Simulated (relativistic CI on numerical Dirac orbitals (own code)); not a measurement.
## Cf LXXII: sensitivity of the levels to the model

Base calculation: Dirac-Coulomb-Breit CI, orbitals from a KLI potential per configuration, a model potential for QED, unscaled Slater integrals.

Configurations in the expansion (outside the closed core [Ne]): 3s²3p⁶3d⁹, 3s²3p⁵3d¹⁰, 3s3p⁶3d¹⁰, 3s²3p⁶3d⁸4s, 3s²3p⁶3d⁸4p, 3s²3p⁴3d¹⁰4s, 3s²3p⁶3d⁸4d, 3s²3p⁵3d⁹4s, 3s²3p⁶3d⁸4f, 3s²3p⁴3d¹⁰4p, 3s²3p⁴3d¹⁰4d, 3s²3p⁵3d⁹4p, 3s²3p⁶3d⁷4s², 3s3p⁵3d¹⁰4s, 3s²3p⁶3d⁷4s4p, 3s²3p⁵3d⁹4d, 3s3p⁵3d¹⁰4p, 3s²3p⁶3d⁸5s, 3s²3p⁶3d⁷4s4d, 3s²3p⁵3d⁹4f, 3s²3p⁶3d⁷4p², 3s3p⁶3d⁹4s, 3s²3p⁵3d⁸4s², 3s3p⁵3d¹⁰4d, 3s²3p⁶3d⁸5p, 3s²3p⁶3d⁷4p4d, 3p⁶3d¹⁰4s, 3s²3p⁶3d⁸5d, 3s²3p⁵3d⁸4s4p, 3s3p⁶3d⁹4p, 3s²3p⁶3d⁸5f, 3s²3p⁶3d⁸5g, 3s²3p⁶3d⁷4d², 3p⁶3d¹⁰4p, 3s²3p⁵3d⁸4s4d, 3s²3p⁵3d⁸4p². Levels of other configurations are missing.

Variants: (1) Breit term removed; (2) one mean potential for all configurations. Shifts of the energy above 3s²3p⁶3d⁹ ²D5/2, in eV, for the lowest level and the first level of each name with at least 55 % of one term (blank where a level changes its place among those of its configuration and J or its character, or is not in the variant):

| Level | Base | Δ(1) | Δ(2) |
| --- | --- | --- | --- |
| 3s²3p⁶3d⁹ ²D5/2 | 0.00 | 0.00 | 0.00 |
| 3s²3p⁶3d⁹ ²D3/2 | 255.51 | +4.15 | +0.01 |
| 3s²3p⁵3d¹⁰ ²P°3/2 | 819.84 | +6.55 | -0.45 |
| 3s²3p⁵3d¹⁰ ²P°1/2 | 2120.19 | +19.38 | -0.46 |
| 3s3p⁶3d¹⁰ ²S1/2 | 2504.48 | +8.22 | -0.27 |
| 3s²3p⁶3d⁸4s ⁴F9/2 | 3146.96 | +3.23 | -0.71 |
| 3s²3p⁶3d⁸4s ²F7/2 | 3151.63 | +2.91 | -0.70 |
| 3s²3p⁶3d⁸4s ²S1/2 | 3193.17 | -1.07 | -0.76 |
| 3s²3p⁶3d⁸4p ²P°1/2 | 3352.32 | -4.89 | -0.87 |
| 3s²3p⁶3d⁸4s ⁴F7/2 | 3402.09 | +6.81 | -0.49 |
| 3s²3p⁶3d⁸4s ⁴F5/2 | 3403.50 | +6.47 | -0.49 |
| 3s²3p⁶3d⁸4s ²G9/2 | 3422.15 | +8.75 | -0.50 |
| 3s²3p⁶3d⁸4s ²G7/2 | 3423.51 | +8.31 | -0.50 |
| 3s²3p⁶3d⁸4s ²P1/2 | 3427.80 | +4.24 | -0.52 |

At this charge energies of transitions that change n are usually good to better than 1 %, and those within a shell (Δn = 0) to a few per cent.

Ionisation energy from the two ground configurations alone: base 8901.98 eV; Breit term removed 8911.73 eV. The NIST ASD value (theoretical) is 8900 eV.

LS names give the leading component of a level, which can be under half, so a name can repeat, a term be missing and a line seem to break the LS rules.

Timing: 3 timed runs behind this took 2.6 to 3.6 s of wall time each, on one thread (processor not recorded).
